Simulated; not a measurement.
All-electron atom: Np XXXV in [Kr] 4d10 4f13.

Calculated with a radial shooting solver on a logarithmic mesh with Libxc functionals: scalar-relativistic Kohn-Sham, exchange-only LDA, spin-polarised, spherical densities, point nucleus; open shells are filled with parallel spins first (spin-orbit coupling, left out, can overturn this in heavy ions).

Energy parts (eV):
total: -766810.06
kinetic: 909569.19
electron-nucleus: -1882507.20
Hartree: 217479.73
exchange: -11351.78

Orbitals (lengths in bohr, moments of r in powers of bohr):
orbital,occ.,eigenvalue (eV),<r>,<r^2>,<1/r>
1s up,1,-120240.9,0.01342,0.0002535,125.4
1s down,1,-120240.9,0.01342,0.0002535,125.4
2s up,1,-23452.58,0.05635,0.003781,29.56
2s down,1,-23452.50,0.05634,0.003781,29.56
2p up,3,-19590.57,0.05268,0.003403,24.49
2p down,3,-19590.49,0.05268,0.003403,24.49
3s up,1,-6723.309,0.1452,0.02416,10.90
3s down,1,-6721.981,0.1452,0.02415,10.90
3p up,3,-5653.509,0.1497,0.02600,9.478
3p down,3,-5652.110,0.1496,0.02599,9.480
3d up,5,-4747.425,0.1361,0.02162,8.788
3d down,5,-4746.311,0.1360,0.02161,8.789
4s up,1,-2465.008,0.3106,0.1087,4.825
4s down,1,-2463.070,0.3106,0.1087,4.824
4p up,3,-2109.129,0.3330,0.1257,4.253
4p down,3,-2107.315,0.3331,0.1257,4.251
4d up,5,-1760.898,0.3412,0.1335,3.876
4d down,5,-1759.118,0.3414,0.1335,3.875
4f up,7,-1399.070,0.3279,0.1239,3.575
4f down,6,-1397.079,0.3280,0.1240,3.573

The highest occupied level is 4f down at -1397.1 eV. The density falls to 0.001 e/bohr^3 at r = 1.08 bohr.

The run behind this took 0.22 s of wall time on one thread (processor not recorded).
